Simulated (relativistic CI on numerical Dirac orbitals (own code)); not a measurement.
Computed by Dirac-Coulomb-Breit CI, KLI orbitals optimised for each configuration, model QED, unscaled Slater integrals (own radial code, finite nucleus).

The strongest absorption lines from the ground level of an ion, among the configurations computed and to levels below about 5420 eV (vacuum wavelength in Å, gf): 2.4817 (0.92), 2.4936 (0.55), 2.4992 (2.1), 2.5052 (0.71), 2.5109 (1.6), 2.7206 (0.93), 2.7286 (0.61), 11.471 (1.6).

(1) Which ion is it?
A. Mt⁸⁵⁺
B. Mt⁸³⁺
C. Mt⁸¹⁺
D. No⁷⁶⁺

Results:

(1) B. Mt⁸³⁺ has 26 electrons and the ground level 3s2.3p6.3d8 3F_4; the strongest line goes to 3s2.3p5.3d8.4s 3F°_4. The pattern of lines fixes the number of electrons, and along that sequence the line energies rise steadily with the charge (about as its square where n changes within one kind of shell, about linearly where n is kept but much faster in heavy ions where fine structure, which grows about as Z⁴, sets the gap, and irregularly where shells cross), which fixes Z. Configurations outside the model, such as inner-shell arrays, can give stronger lines. At this charge energies of transitions that change n are usually good to better than 1 %, and those within a shell (Δn = 0) to a few per cent.

LS names give the leading component of a level, which can be under half, so a name can repeat, a term be missing and a line seem to break the LS rules.

The calculation behind this took 1 s of wall time on one thread (processor not recorded).
